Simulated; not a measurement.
Relative energy of two structures of CH2AlPSn

Structure I: a singlet given by its coordinates. Structure II: a singlet given by its coordinates. Both are isolated molecules in the gas phase, relaxed with PBE0-D3(BJ)/def2-SVP.

I (Å):

```xyz
6

C    -0.4626   -0.4313    3.5152
Al   -1.5513   -1.8792    1.8593
P     0.6743   -1.6873    2.5975
Sn    1.4382    0.6120    2.8635
H    -1.3168    0.0846    3.0216
H    -0.6773   -0.5981    4.5782
```

Close contacts (Å): C1–Al2 2.45, C1–P3 1.93, C1–Sn4 2.26, Al2–P3 2.35, P3–Sn4 2.44, C1–H5 1.11, C1–H6 1.10.

II (Å):

```xyz
6

C    -0.8664   -1.3501    2.8491
Al   -0.0735    0.3931    2.6778
P    -0.3776   -1.6887    4.4689
Sn    1.9356   -1.0115    3.6247
H    -0.7976    1.7855    2.4460
H    -1.5484   -2.0187    2.3047
```

Close contacts (Å): C1–Al2 1.92, C1–P3 1.73, Al2–Sn4 2.63, P3–Sn4 2.55, C1–H6 1.10, Al2–H5 1.59.

Energies in hartree; the thermal terms are from PBE0-D3(BJ)/def2-SVP harmonic frequencies (ideal gas, rigid rotor, one conformer each, 298.15 K, 1 atm) and include the zero-point energy:

```
                              I           II
E, CCSD(T)/def2-SVP  −835.241753  −835.238716
    E, MP2/def2-SVP  −835.183259  −835.180268
  E, MP2/def2-TZVPP  −835.733840  −835.725698
  zero-point energy     0.027026     0.023300
       H(298 K) − E     0.033749     0.029955
       G(298 K) − E    −0.004981    −0.007783
```

Correct the CCSD(T) difference for the basis set by the MP2 change, then work out ΔE, ΔE₀, ΔH and ΔG for I → II in kJ/mol (1 Eh = 2625.50 kJ/mol) and the equilibrium ratio [II]/[I].

1. Differences II − I: CCSD(T) +0.003037, MP2 in the small set +0.002991, MP2 in the large set +0.008142 Eh.
2. ΔE = +0.003037 + (+0.008142 − (+0.002991)) = +0.008188 Eh = +21.50 kJ/mol.
3. ΔE₀ = ΔE + ΔZPE = +0.008188 + (−0.003726) Eh = +11.71 kJ/mol.
4. ΔH = ΔE + (−0.003794) Eh = +11.54 kJ/mol.
5. ΔG = ΔE + (−0.002802) Eh = +14.14 kJ/mol, so ΔS = (ΔH − ΔG)/T = −8.7 J/(mol K).
6. kT = 0.9442 mEh, so K = [II]/[I] = exp(−ΔG/kT) = exp(−5.70) ≈ 0.0033.

Structure I is favoured at this temperature. An error of 4 kJ/mol in ΔG would change K by a factor of 5. The basis-set step is large, which makes the value less sure. HF/def2-SVP gave ΔE the other sign. Large T1 diagnostics make the coupled-cluster value less sure. Mirror images and further conformers aren't counted.

Other levels gave ΔE = +19.5 (PBE0-D3(BJ)/def2-SVP); −4.7 (HF/def2-SVP); +7.9 (MP2/def2-SVP); +8.0 (CCSD(T)/def2-SVP) kJ/mol. The correlated steps freeze 15 core orbitals; the filled d shell of Sn is correlated, in a basis made for valence electrons. Atoms past krypton carry core potentials in the def2 sets, without spin–orbit terms. Programs: an electronic-structure code.

Cost: 10 timed runs behind this (inputs of 6 atoms) needed 6 to 87 s of wall time each (median 26 s), on one thread of Arm Neoverse V2. Launch command: `dft run input.yaml --threads 1 --pin off --max-ram 2610MiB --events-out events.jsonl --progress --plain --runs-dir runs`. The hosts were shared, and the program was a development build.
